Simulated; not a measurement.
System: chloro(dimethoxy)borane, C2H6BClO2, net charge 0, singlet state. SMILES: O(B(OC)Cl)C

Atoms: B1, Cl2, O3, C4, O5, C6, H7, H8, H9, H10, H11, H12. Bonds: B1-Cl2, B1-O3, B1-O5, O3-C4, C4-H7, C4-H8, C4-H9, O5-C6, C6-H10, C6-H11, C6-H12.

Optimised bond lengths (Å) and angles (degrees) of the C2v conformer (planar heavy-atom skeleton, both methyl groups cis to Cl; other conformers are not compared) at several levels: HF/def2-TZVP with the program; SVWN5/def2-TZVP with the program; PBE/def2-TZVP with the program; r2SCAN/def2-TZVP with the program; PBE0/def2-TZVP with the program.

```
coordinate  HF/def2-TZVP  SVWN5/def2-TZVP  PBE/def2-TZVP  r2SCAN/def2-TZVP  PBE0/def2-TZVP
----------  ------------  ---------------  -------------  ----------------  --------------
B1-Cl2             1.803            1.775            [?]             1.793           1.787
B1-O3              1.332            1.343            [?]             1.349           1.345
O3-C4              1.403            1.405            [?]             1.423           1.412
C4-H7              1.080            1.100            [?]             1.089           1.090
C4-H8              1.082            1.104            [?]             1.093           1.093
Cl2-B1-O3          120.5            120.8            [?]             121.1           121.0
O3-B1-O5           118.9            118.4            [?]             117.8           117.9
B1-O3-C4           126.6            122.6          123.3             123.3           123.8
O3-C4-H7           107.2            107.7          106.9             106.9           107.2
O3-C4-H8           111.1            111.3          111.2             110.9           111.2
```

Problem. What belongs in the gaps?

Solution. 
- B1-Cl2, PBE/def2-TZVP: 1.798
- B1-O3, PBE/def2-TZVP: 1.359
- O3-C4, PBE/def2-TZVP: 1.428
- C4-H7, PBE/def2-TZVP: 1.097
- C4-H8, PBE/def2-TZVP: 1.100
- Cl2-B1-O3, PBE/def2-TZVP: 121.3
- O3-B1-O5, PBE/def2-TZVP: 117.3
